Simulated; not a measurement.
The structure below was handed to an optimiser as a first guess. [WF6]+, multiplicity 4.

```xyz
7

W     -0.0216    -0.0398     0.0165
F      1.1071    -0.4182    -1.3839
F     -1.1130     0.4620     1.3782
F     -1.1359     0.7926    -1.1700
F     -0.8803    -1.6109    -0.2115
F      0.8822     1.5974     0.1956
F      1.1617    -0.7831     1.1751
```
Charge +1, spin multiplicity 4.

Calculation: PBE/def2-TZVP with def2 ECPs, unrestricted.

After 29 energy evaluations the energy has fallen by 35.9 kcal/mol and the intended bonds are there, in a shape that is six-coordinate with largest angles of 174° and 138°. The end point (C1): minimum.

Final geometry:
```xyz
7

W      0.1142    -0.1162     0.0830
F      0.5391    -0.6474    -1.6193
F     -1.6818    -0.0732     0.8145
F     -0.6568     1.4777    -0.8955
F     -0.7914    -1.8693     0.2954
F      1.0452     1.6806     0.0611
F      1.4317    -0.4523     1.2607
```

At this level the state lies 101.4 kcal/mol above the end found at multiplicity 2. At the end point <S²> = 3.76. Spin–orbit coupling is left out, which matters for heavy atoms. Bonds are judged by distance (1.2 times the sum of covalent radii, 1.32 for bridging hydrogen, 1.5 where pieces are held stiffly; atoms across a flat four-ring of two O, N, S or halogen bridges, and doubly bridged s-block atoms, are not joined).
